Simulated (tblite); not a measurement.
C5H9AlAsF3.
Cartesian coordinates in Å at the GFN2-xTB level; atoms count from 1:
```xyz
19
C5H9AlAsF3 angstrom
C      3.626   -0.506    1.512
C      2.393   -0.444    0.760
C      1.353   -0.382    0.129
Al    -0.337   -0.420   -0.807
C     -1.124   -0.430   -2.621
As    -1.283    1.892    0.159
C     -1.742   -1.139    0.566
F     -2.949   -0.589    0.174
F     -2.041   -2.389    0.958
F     -1.475   -0.450    1.740
H      4.450   -0.795    0.860
H      3.846    0.468    1.949
H      3.533   -1.239    2.313
H     -1.061   -1.391   -3.143
H     -2.195   -0.184   -2.553
H     -0.670    0.311   -3.290
H     -2.612    2.176    0.750
H     -0.580    2.220    1.419
H     -1.141    3.299   -0.333
```

Calculated harmonic vibrations of the isolated species, GFN2-xTB (tblite), most abundant isotopes, no scaling. Errors from tens to a few hundred cm⁻¹ against measured bands are possible. Modes of hydrogen on arsenic can be 10 to 20 % off. The optimisation stopped once no atom felt more than 0.01 eV/Å.

Lowest wavenumbers of the output (negative numbers stand for imaginary wavenumbers):
```
mode    cm-1
  1     -29.3
  2      11.7
  3      34.6
  4      39.2
  5      64.9
  6      82.3
  7      99.1
  8     109.7
  9     121.6
 10     128.8
```

Q: Is this structure a minimum?

A: Not by this Hessian. 1 mode is imaginary beyond 20i (29i cm⁻¹), so at this level the point lies at or near a first-order saddle. The curvature is small, so loose convergence or finite differences may be the whole cause.

Q: Which atoms move in the imaginary mode?

A: 29i: H13 (methyl hydrogen) 34 %, H12 (methyl hydrogen) 34 %, H11 (methyl hydrogen) 32 %. These are shares of the mass-weighted motion.

Q: What is the remedy?

A: Step along that mode in both directions, optimise again with tighter thresholds and repeat the frequencies. The zero-point energy of this point (71.5 kcal/mol) counts the 50 real modes alone, and thermal corrections from it aren't those of a minimum.

Hardware: one thread, Arm Neoverse N1 (aarch64), no GPU, shared host with 64 logical CPUs at a one-minute load of 61. Cost: 1.8 s wall. This covers the Hessian and the dipole derivatives.
